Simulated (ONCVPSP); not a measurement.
## Building the ONCV potential for molybdenum (Mo) (LDA (Perdew-Wang 92), scalar-relativistic).

- Element: molybdenum
- Generator: ONCVPSP 4.0.1
- Type: optimised norm-conserving Vanderbilt (ONCV)
- Functional: LDA (Perdew-Wang 92)
- Relativity: scalar-relativistic
- Frozen core: [Ar] 3d10 4s2
- Valence charge: 12
- Reference configuration: 4p6 4d5 5s0.75 5p0.25
- Partial waves: 5s: rc 2.80 bohr, ncon 5, nbas 8, qcut 2.4 1/bohr, 2 projectors, debl 3.1 Ha; 4p+5p: rc 2.20 bohr, ncon 5, nbas 9, qcut 5.4 1/bohr, 2 projectors; 4d: rc 1.65 bohr, ncon 4, nbas 8, qcut 6.3 1/bohr, local
- Local potential: the d channel
- Core correction: Teter function, fcfact 2.75, rcfact 1.55

All-electron outer shells of the reference configuration (LDA (PZ), scalar-relativistic, ld1.x):

| shell | level (eV) | outermost node (bohr) | outermost maximum (bohr) |
| --- | --- | --- | --- |
| 3d | -221.67 | – | 0.32 |
| 4s | -64.78 | 0.51 | 0.99 |
| 4p | -38.95 | 0.52 | 1.06 |
| 5s | -4.58 | 1.34 | 2.89 |
| 4d | -4.27 | 0.53 | 1.38 |
| 5p | -1.38 | 1.54 | 4.00 |

Results:

- Cutoffs needed: 18 Ha and 34 Ha (the cutoffs (Ha) at which the residual kinetic energy of the hardest occupied pseudo-wave falls to 1 and 0.1 mHa per electron)
- Ghost test: no bound ghost flagged; GHOST(+) flagged for s at 5.8 eV
- Configuration tests: 2 of 4 tests not solved or not reliable
- rms error of d²Exc/dni dnj: 2.95 mHa without and 0.84 mHa with the model core

Generation and tests took about 4.1 s on one core of a shared server CPU.
